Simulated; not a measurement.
Program: an electronic-structure code. Geometries: PBE0-D4/def2-TZVP. ΔE: electronic, gas phase. CCSD(T)/CBS is the MP2 limit (def2-TZVPP, def2-QZVPP) plus CCSD(T) − MP2 in def2-TZVPP, frozen cores. This one scheme is used for every species. Functionals use def2-TZVPP. B3LYP here is the variant with VWN-RPA as its local correlation; programs differ in this. HSE06 is defined as in plane-wave codes. def2 core potentials past Kr. For Sn outer-core shells are correlated without core-valence functions, which leaves a few kJ/mol of doubt a bond. One conformer a species, not always the lowest.

Reaction (formal exchange of groups at a B–B bond): `BB(N)O` + `C#[C][SnH3]` → `[BH2][SnH2][C]#C` + `NBO`

```tsv
level	ΔE (kJ/mol)	difference from CCSD(T)/CBS
LDA (SPW92)	-17.1	11.4
PBE-D4	-20.5	8.0
revPBE-D4	-18.7	9.8
r2SCAN-D4	-22.2	6.3
B97M-V	-10.6	17.9
PBE0-D4	-22.6	5.9
B3LYP-D4	-23.1	5.4
r2SCANh-D4	-23.2	5.3
r2SCAN0-D4	-24.3	4.2
HSE06-D4	-22.9	5.6
BHLYP-D4	-25.4	3.1
CAM-B3LYP-D4	-21.2	7.3
ωB97M-V	-23.8	4.7
B2PLYP	-25.3	3.2
PBE-QIDH	-25.9	2.6
revPBE	-21.8	6.7
BLYP	-22.2	6.3
r2SCAN	-22.2	6.3
PBE0	-22.6	5.9
B3LYP	-23.3	5.2
r2SCANh	-23.1	5.4
r2SCAN0	-24.3	4.2
BHLYP	-24.2	4.3
CAM-B3LYP	-21.0	7.5
LC-ωPBE	-20.1	8.4
RPA@PBE/def2-TZVPP	-24.6	3.9
HF/def2-SVP	-25.3	3.2
MP2/def2-SVP	-23.4	5.1
CCSD(T)/def2-SVP	-21.1	7.4
HF/def2-TZVPP	-25.9	2.6
MP2/def2-TZVPP	-30.4	-1.9
SCS-MP2/def2-TZVPP	-28.3	0.2
CCSD/def2-TZVPP	-25.8	2.7
CCSD(T)/def2-TZVPP	-25.4	3.1
HF/def2-QZVPP	-26.1	2.4
MP2/def2-QZVPP	-32.2	-3.7
SCS-MP2/def2-QZVPP	-29.9	-1.4
HF/CBS(def2)	-26.1	2.4
MP2/CBS(def2)	-33.5	-5.0
CCSD/CBS(def2)	-28.9	-0.4
CCSD(T)/CBS	-28.5	0
```

(1) What do rigid-rotor, harmonic-oscillator terms from PBE0-D4/def2-TZVP frequencies (298.15 K, 1 bar) make of the CCSD(T)/CBS value? (An estimate is asked.)

Largest T1 diagnostic among the species: 0.014.

## Answers

(1) The program gave: ΔZPE = +4.1 kJ/mol, ΔH = -23.8 kJ/mol, ΔS = 13 J/(mol·K), ΔG = -27.7 kJ/mol.

Leaving LDA and LC-ωPBE aside and taking each functional with its dispersion term where it has one, the values spread over 15.2 kJ/mol, from PBE-QIDH to B97M-V. LDA lies +3.5 kJ/mol from PBE without D4. At CCSD(T), def2-SVP lies +7.4 kJ/mol from the extrapolated value and def2-TZVPP +3.1 kJ/mol.

CCSD(T)/CBS has its own doubt, a few kJ/mol and more with outer-core shells, so smaller differences from it don't rank the levels.

Wall-clock times of runs on species here (7 to 9 atoms): revPBE-D4/def2-TZVPP single point (4 runs), 1.2 to 2.1 s each; BHLYP-D4/def2-TZVPP single point (4 runs), 1.5 to 3 s each; B3LYP-D4/def2-TZVPP single point (4 runs), 2.3 to 5 s each; r2SCAN-D4/def2-TZVPP single point (4 runs), 2.6 to 4.8 s each; MP2/def2-QZVPP single point (2 runs), 14 to 18 s each; PBE0-D4/def2-TZVP vibrational analysis (4 runs), 55 s to 2.3 min each. They ran on 2 threads of Arm Neoverse V2 or Intel Xeon at 2.8 GHz (where recorded). Some hosts were shared with other jobs. The program was a development build.
